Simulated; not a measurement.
Two isomers of C2H8Si2: A = `C1C[SiH2][SiH2]1`, B = `C1[SiH2]C[SiH2]1`.

Program: an electronic-structure code. Geometries: PBE0-D4/def2-TZVP. ΔE: electronic, gas phase. CBS: MP2 limit from def2 TZ/QZ plus the TZ coupled-cluster correction, frozen cores. Functionals use def2-TZVPP. B3LYP here is the variant with VWN-RPA as its local correlation; programs differ in this.

(1) Which is lower in electronic energy at CCSD(T)/CBS, and by how much? (Estimate.)

(2) Give E(B) − E(A) in kcal/mol with B3LYP-D4, r2SCAN-D4, LDA (SPW92), ωB97M-V, B3LYP, BLYP-D4, PBE0-D4. (Best estimate.)

(3) Does the order hold for the free energy at 298.15 K (harmonic terms from PBE0-D4)? (Estimate.)

Largest T1 diagnostic: 0.012.

## Answers

(1) The program gave: B, by 17.9 kcal/mol.

(2) The program gave: B3LYP-D4 -17.0, r2SCAN-D4 -17.9, LDA (SPW92) -14.9, ωB97M-V -18.9, B3LYP -16.9, BLYP-D4 -16.1, PBE0-D4 -16.1. None reverses the order clearly.

(3) The calculation gave: Yes: G(B) − G(A) = -18.9 kcal/mol.

Leaving LDA and LC-ωPBE aside and taking each functional with its dispersion term where it has one, the values, not all of them listed here, spread over 4.0 kcal/mol, from ωB97M-V to revPBE-D4. From BLYP to BHLYP (50 % exact exchange), in def2-TZVPP and without D4, E(B) − E(A) moves by −2.4 kcal/mol.

Wall-clock times of runs on species here (12 atoms): BLYP-D4/def2-TZVPP single point (2 runs), 2.1 to 2.2 s each; PBE0-D4/def2-TZVP vibrational analysis (2 runs), 2.3 to 2.7 min each. They ran on 4 threads of AMD EPYC 7R13 (where recorded). Some hosts were shared, so the times are rough. The program was a development build.
